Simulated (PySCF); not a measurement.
# Spectroscopy problems

[PySCF 2.14.0 with density-fitted response routines: geometry from GFN2-xTB; shielding tensors at PBE0/pcSseg-1 (GIAO); no solvent model; one averaged value for each set of equivalent atoms; no relativistic terms; one computed conformer]

Chemical shifts δ = σref − σ; $^{1}$H (σ = 31.72 ppm) and $^{13}$C (σ = 186.93 ppm) vs TMS, all at this level. Where no couplings were computed, multiplicities follow the n + 1 count of equivalent neighbours, and m marks all less simple cases (inequivalent or close neighbours, rings, F or P nearby). Shifts are as computed. Against solution values, carbons near 30 ppm lie about +3 ppm off and those near 130 ppm about +5 ppm. Of 1211 compounds with measured shifts, 218 miss one by over three times the rms of a fit or turn the order of signals round; such compounds aren't used in these exercises. OH and NH positions are gas-phase values without hydrogen bonding to other molecules.

**Question.** C₄H₁₀N₂OSi. $^{1}$H NMR (400 MHz, computed): δ 9.98 (d, 1H), 3.21 (m, 1H), 2.13 (m, 1H), 1.97 (m, 1H), 1.82 (m, 1H), 1.80 (m, 1H), 0.77 (br s, 2H), 0.74 (br s, 2H). $^{13}$C{$^{1}$H} NMR (computed): δ 206.5 (CH), 66.6 (CH), 30.3 (CH2), 13.9 (CH2). Give a structure.

**Answer.** `N[Si]1(N)CC[C@@H]1C=O`. The formula gives 2 degrees of unsaturation (1 ring in the answer). 4 carbon signals for 4 carbons: no two carbons are equivalent. Carbon types of the structure: 2 × CH, 2 × CH2, leaving 4 H on heteroatoms. δC 206.5: aldehyde carbonyl carbon; the double bond to the heteroatom, with no lone-pair donor beside it, deshields it most. δC 66.6: sp3 CH bonded to Si, α to a carbonyl. δH 9.98: hydrogen on an aldehyde carbonyl carbon; deshielded by the polar, anisotropic C=O bond. δH 0.77, 0.74: hydrogen on a nitrogen bonded to Si; exchangeable, gas-phase position.

The shifts were computed for this structure.

**Question.** C₆H₈N₂. $^{1}$H NMR (400 MHz, computed): δ 7.53 (s, 1H), 7.13 (m, 1H), 6.08 (m, 1H), 5.51 (m, 1H), 3.81 (s, 2H), 1.00 (br s, 2H). $^{13}$C{$^{1}$H} NMR (computed): δ 154.1, 146.4, 128.2, 110.2, 90.6, 36.7. What is it?

**Answer.** SMILES C=C/N=C/C#CCN. Rings plus π bonds: 4 (no ring in the answer). 6 carbon signals for 6 carbons: no two carbons are equivalent. Carbon types of the structure: 2 × C, 2 × CH, 2 × CH2, leaving 2 H on heteroatoms. δC 154.1: alkene CH; as expected for a trigonal carbon in a double bond. δC 146.4: C=N carbon. δC 128.2: terminal =CH2 carbon; an sp2 carbon of a C=C bond. δC 110.2, 90.6: alkyne carbon.

The shifts were computed for this structure.

Of two timed runs behind this (PBE0/pcSseg-1 NMR shielding; inputs of 16 to 18 atoms), the shorter needed 22 s of wall time and the longer 54 s, on one thread of Arm Neoverse N1 or Arm Neoverse V1. The hosts were shared with other jobs.
